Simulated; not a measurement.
Species: C2H5I, charge 0, singlet. C2H5I (iodoethane, SMILES CCI).
B3LYP-D3(BJ)/def2-TZVP minimum from the program:
```
C
H 1 1.0857
H 1 1.0857 2 109.58
C 1 1.5118 2 112.87 3 -126.71
H 4 1.0897 1 111.48 2 -56.98
H 4 1.0897 5 108.25 1 122.97
H 4 1.0946 5 108.13 6 116.92
I 1 2.1782 2 104.39 3 111.32
```
Charge 0, spin multiplicity 1.

Property: atomisation energy (electronic, to ground-state atoms), in kJ/mol. Radicals and triplets start from unrestricted determinants; spin-orbit coupling is neglected. Cores are frozen in correlated methods (noble-gas shells, and filled d and f shells in the p block). Past Kr the def2 sets carry scalar-relativistic core potentials. CBS(X,Y): correlation extrapolated as X^-3, Hartree-Fock from the larger set. A bracket is a step between two methods taken in the basis named. For partners of very few electrons the exact lower level stands in for a higher one. Spin-orbit terms, left out, reach several kcal/mol for Br and I, and more for heavier atoms.

CCSD(T)/CBS(def2-TZVPP,def2-QZVPP) + [CCSDT(Q) - CCSD(T)]/def2-SVP gives 2793.9 kJ/mol.

What does PBE/def2-TZVPD give here, and how do the other levels compare?

PBE gives 2829.4 kJ/mol, 35.5 kJ/mol above it. Differences of the others: B3LYP/def2-TZVPD -22.0; PBE0/def2-TZVPD 3.6; CCSD(T)/CBS(def2-TZVPP,def2-QZVPP) -1.3 kJ/mol.
